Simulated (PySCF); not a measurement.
cis-RuBr2(CO)4, C₄Br₂O₄Ru (singlet state).
Geometry (PBE0-D3(BJ)/def2-SVP, Å), atoms numbered from 1 in this order:
```xyz
11
C4Br2O4Ru angstrom
Ru     0.1097   -0.0074    0.1022
Br     0.0597    0.0348    2.6480
C      0.2253   -0.0390   -1.7982
O      0.3020   -0.0601   -2.9312
Br     2.6550   -0.0514    0.0506
C     -1.7906    0.0232    0.2245
O     -2.9236    0.0405    0.3038
C      0.3189    1.9395    0.2562
O      0.4827    3.0486    0.3930
C      0.2626   -1.9523    0.3092
O      0.3965   -3.0619    0.4729
```

Theory: PBE0-D3(BJ)/def2-SVP geometry optimisation, gas phase, def2 core potentials past Kr (PySCF).

Task: Which atoms are bound to Ru1, and at what distances?

Result: 6 atoms: C3 1.904 Å, C6 1.905 Å, C10 1.962 Å, C8 1.964 Å, Br5 2.546 Å, Br2 2.547 Å. The nearest atom not counted as bound is O4, at 3.04 Å (others tie with it).

Task: List the angles at Ru1.

Result: 
```tsv
angle	degrees	distance of the outer atoms (Å)
Br2–Ru1–C3	177.6	4.45
Br5–Ru1–C6	177.5	4.45
C8–Ru1–C10	165.0	3.89
C3–Ru1–C6	97.2	2.86
C3–Ru1–C8	95.1	2.85
C6–Ru1–C10	95.0	2.85
C6–Ru1–C8	94.9	2.85
C3–Ru1–C10	94.8	2.85
Br2–Ru1–Br5	92.3	3.67
C3–Ru1–Br5	85.3	3.05
Br2–Ru1–C6	85.2	3.05
Br2–Ru1–C10	85.0	3.08
Br5–Ru1–C8	85.0	3.08
Br2–Ru1–C8	84.7	3.07
Br5–Ru1–C10	84.7	3.07
```

Task: What is the shape at Ru1?

Result: Distorted octahedral: the three widest angles are 177.6°, 177.5° and 165.0°, the others run from 84.7° to 97.2°. The Ru–C distances aren't all alike: 1.904 to 1.964 Å. Differences among atoms that C2v makes equivalent are scatter left by the optimiser.

Task: What are the other bond lengths?

Result: C3–O4, C6–O7 1.136 Å; C8–O9, C10–O11 1.129 Å.

Task: Give some angles away from the centre.

Result: Ru1–C3–O4 179.6°, Ru1–C8–O9 176.7°.

Task: What are the rotational constants (commonest isotopes, rigid rotor)?

Result: A = 536.0, B = 444.1, C = 388.3 MHz: an asymmetric top.

Point group: C2v (tolerance 0.08 Å). Charge 0, singlet. Whether it is a minimum is left open (no frequencies).

The PBE0-D3(BJ)/def2-SVP geometry optimisation behind this (11 atoms in its input) took 8 min (wall time) on one thread of Arm Neoverse V1, with a peak memory of 1.3 GiB. The host was shared with other jobs.
